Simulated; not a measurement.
Results of a calculation; reference values are marked as such.
Species: Fm3+. Configuration: [Rn] 5f11. Level of theory: scalar-relativistic Kohn-Sham, r2SCAN, spin-polarised, spherical densities, finite nucleus; open shells are filled with parallel spins first (spin-orbit coupling, left out, can overturn this in heavy ions); meta-GGA in the generalised Kohn-Sham scheme; Fermi nuclear charge, rms radius 5.85 fm (estimated from 0.836 A^(1/3) + 0.57 fm) (a radial shooting solver on a logarithmic mesh with Libxc functionals).

Normalised radial functions P(r) = r R(r), r in bohr:

```
   r/bohr * 5d down, o 5f down (the largest magnitude, 1.33, reaches the edge; | marks zero, & curves that meet)
   0.0025                             &
 0.003851                             &
 0.005979                             &
 0.009284                             &
   0.0143                             o*
   0.0222                             o *
  0.03448                             o    *
  0.05353                             |o       *
  0.08245                             |   o      *
    0.128                             |  *    o
   0.1988                *            |          o
   0.3062                  *          |     o
   0.4754                   o         |               *
   0.7382        o                    |                          *
    1.146           o                 |           *
    1.766                    o        | *
    2.741                          o  *
    4.257                             &
```

5d down: eigenvalue -168.61 eV, 2 radial nodes at r = 0.139, 0.373 bohr, <r> = 0.742 bohr, 90 % of the charge inside 1.08 bohr. 5f down: eigenvalue -33.502 eV, 1 radial node at r = 0.370 bohr, <r> = 1.07 bohr, 90 % of the charge inside 1.70 bohr.

Run time: the calculation behind this took 0.34 s of wall time on one thread (processor not recorded).
